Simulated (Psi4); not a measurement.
C$_{2}$H$_{3}$, charge +1, singlet, at a GFN2-xTB geometry (a state made from the parent by changing its charge), atoms displaced at random by about 0.05 Å a coordinate; B3LYP/6-31G** (Psi4).

Input for Psi4:
```
memory 2 GB

molecule mol {
1 1
  C     0.571357   -0.095871    0.077765
  C    -0.493515    0.046865   -0.034249
  H     1.743413   -0.205807    0.097390
  H    -1.106594    1.024670   -0.061777
  H    -1.301697   -0.745959    0.047609
}

set basis 6-31g**
set reference rks

optimize('b3lyp')
print_variables()
```

Write the output that Psi4 gives for this input, abridged.


```
gradient() will perform analytic gradient computation.

   => Loading Basis Set <=

    Name: 6-31G**
    Role: ORBITAL
    Keyword: BASIS

         ---------------------------------------------------------
                                   SCF
               by Justin Turney, Rob Parrish, Andy Simmonett
                          and Daniel G. A. Smith
                              RKS Reference
         ---------------------------------------------------------

  ==> Geometry <==

    Molecular point group: c1
    Full point group: C1

    Geometry (in Angstrom), charge = 1, multiplicity = 1:

       Center              X                  Y                   Z               Mass
    ------------   -----------------  -----------------  -----------------  -----------------
         C            0.561586853589    -0.076828389011     0.055337639616    12.000000000000
         C           -0.503285146411     0.065907610989    -0.056676360384    12.000000000000
         H            1.733642853589    -0.186764389011     0.074962639616     1.007825032230
         H           -1.116364146411     1.043712610989    -0.084204360384     1.007825032230
         H           -1.311467146411    -0.726916389011     0.025181639616     1.007825032230

  Running in c1 symmetry.

  Rotational constants: A =     10.38934  B =      1.28550  C =      1.14651 [cm^-1]
  Rotational constants: A = 311464.65054  B =  38538.34757  C =  34371.58300 [MHz]
  Nuclear repulsion =   31.096851934087173

  Charge       = 1
  Multiplicity = 1
  Electrons    = 14
  Nalpha       = 7
  Nbeta        = 7

  ==> Algorithm <==

  SCF Algorithm Type is DF.
  DIIS enabled.
  MOM disabled.
  Fractional occupation disabled.
  Guess Type is SAD.
  Energy threshold   = 1.00e-08
  Density threshold  = 1.00e-08
  Integral threshold = 1.00e-12

  ==> Primary Basis <==

  Basis Set: 6-31G**
    Blend: 6-31G**
    Number of shells: 21
    Number of basis functions: 45
    Number of Cartesian functions: 45
    Spherical Harmonics?: false
    Max angular momentum: 2

  ==> DFT Potential <==

   => LibXC <=

    Version 7.1.2
    S. Lehtola, C. Steigemann, M. J. T. Oliveira, and M. A. L. Marques,  SoftwareX 7, 1–5 (2018) (10.1016/j.softx.2017.11.002)

   => Composite Functional: B3LYP <=

    B3LYP Hyb-GGA Exchange-Correlation Functional

    P. J. Stephens, F. J. Devlin, C. F. Chabalowski, and M. J. Frisch,  J. Phys. Chem. 98, 11623 (1994) (10.1021/j100096a001)

    Deriv               =              1
    GGA                 =           TRUE
    Meta                =          FALSE

    Exchange Hybrid     =           TRUE
    MP2 Hybrid          =          FALSE

   => Exchange Functionals <=

    0.0800   Slater exchange
    0.7200         Becke 88

   => Exact (HF) Exchange <=

    0.2000               HF

   => Correlation Functionals <=

    0.1900   Vosko, Wilk & Nusair (VWN5_RPA)
    0.8100   Lee, Yang & Parr

   => LibXC Density Thresholds  <==

    XC_HYB_GGA_XC_B3LYP:  1.00E-15

   => Molecular Quadrature <=

    Radial Scheme          =       TREUTLER
    Pruning Scheme         =           NONE
    Nuclear Scheme         =       TREUTLER

    Blocking Scheme        =         OCTREE
    BS radius alpha        =              1
    Pruning alpha          =              1
    Radial Points          =             75
    Spherical Points       =            302
    Total Points           =         108191
    Total Blocks           =            867
    Max Points             =            256
    Max Functions          =             45
    Weights Tolerance      =       1.00E-15

   => Loading Basis Set <=

    Name: (6-31G** AUX)
    Role: JKFIT
    Keyword: DF_BASIS_SCF

  ==> Integral Setup <==

  SCF_SUBTYPE=INCORE selected. In-core MEM_DF algorithm will be used.
  Using in-core AOs.

  ==> MemDFJK: Density-Fitted J/K Matrices <==

    J tasked:                   Yes
    K tasked:                   Yes
    wK tasked:                   No
    Algorithm:                 Core
[...]
  @DF-RKS Final Energy:   -77.59147161466146
    Total Energy =                        -77.5914716146614580
  @DF-RKS Final Energy:   -77.59147237114991
    Total Energy =                        -77.5914723711499192
  @DF-RKS Final Energy:   -77.59147312014504
    Total Energy =                        -77.5914731201450394
  @DF-RKS Final Energy:   -77.59147386166713
    Total Energy =                        -77.5914738616671116
  @DF-RKS Final Energy:   -77.59147459574959
    Total Energy =                        -77.5914745957495740
  @DF-RKS Final Energy:   -77.59147532245008
    Total Energy =                        -77.5914753224500942
  @DF-RKS Final Energy:   -77.59147604188848
    Total Energy =                        -77.5914760418884981
[...]
	 B(4,2,5)         =         2.027892         116.189672
	 L(2,1,3)         =         3.140955         179.963486
	 l(2,1,3)         =         3.141593         180.000000

	        --- Internal Coordinate Step in ANG or DEG, aJ/ANG or AJ/DEG ---
	-------------------------------------------------------------------------------
	           Coordinate      Previous         Force          Change          New
	           ----------      --------        ------          ------        ------
	               R(1,2)       1.26136        0.00528        0.00000       1.26136
	               R(1,3)       1.07685        0.04575        0.00004       1.07690
	               R(2,4)       1.09808        0.02198        0.00002       1.09810
	               R(2,5)       1.10083        0.02032        0.00002       1.10085
	             B(1,2,4)     123.42744        0.00298       -0.00107     123.42637
	             B(1,2,5)     120.36221        0.00308       -0.00006     120.36215
	             B(4,2,5)     116.18967        0.00319        0.00114     116.19081
	             L(2,1,3)     179.96349       -0.00003       -0.00085     179.96263
	             l(2,1,3)     180.00000       -0.00008       -0.00011     179.99989
	-------------------------------------------------------------------------------

	                                 ==> Convergence Check <==

	Measures of convergence in internal coordinates in au.

	Criteria marked as inactive (o), active & met (*), and active & unmet ( ).

	----------------------------------------------------------------------------------------------
	   Step    Total Energy     Delta E     Max Force     RMS Force      Max Disp      RMS Disp
	----------------------------------------------------------------------------------------------
	  Convergence Criteria     1.00e-06 *    3.00e-04 *             o    1.20e-03 *             o
	----------------------------------------------------------------------------------------------
	    49     -77.59147604   -7.19e-07 *    4.19e-02      2.35e-02 o    8.17e-05 *    3.39e-05 o  ~
	----------------------------------------------------------------------------------------------

Next Geometry in Ang
	Fragment 1 (Ang)

	    C   0.6508899114  -0.0813308136   0.0428078024
	    C  -0.5978820685   0.0772822841  -0.0374623618
	    H   1.7170074228  -0.2172475833   0.1108463891
	    H  -1.0769474190   1.0589002751  -0.1503979962
	    H  -1.2713837222  -0.7934030658  -0.0240779732

    Structure for next step:
    Molecular point group: c1
    Full point group: C1

    Geometry (in Angstrom), charge = 1, multiplicity = 1:

    C            0.650896192301    -0.081332472418     0.042807143545
    C           -0.597875787583     0.077280625293    -0.037463020571
    H            1.717013703691    -0.217249242107     0.110845730320
    H           -1.076941138069     1.058898616299    -0.150398654994
    H           -1.271377441245    -0.793404724634    -0.024078632030

PsiException: Could not converge geometry optimization in 50 iterations.

Traceback (most recent call last):
  File "psi4", line 375, in <module>
  File "<string>", line 26, in <module>
  File "site-packages/psi4/driver/driver.py", line 1371, in optimize

psi4.driver.p4util.exceptions.OptimizationConvergenceError: Could not converge geometry optimization in 50 iterations.

Printing out the relevant lines from the Psithon --> Python processed input file:
      H    -1.301697   -0.745959    0.047609
    ""","mol")
    core.IO.set_default_namespace("mol")
    core.set_global_option("BASIS", "6-31g**")
    core.set_global_option("REFERENCE", "rks")
--> optimize('b3lyp')
    print_variables()

!-------------------------------------------------------------!
!                                                             !
!  Could not converge geometry optimization in 50 iterations. !
!                                                             !
!-------------------------------------------------------------!
```

Convergence was not reached.
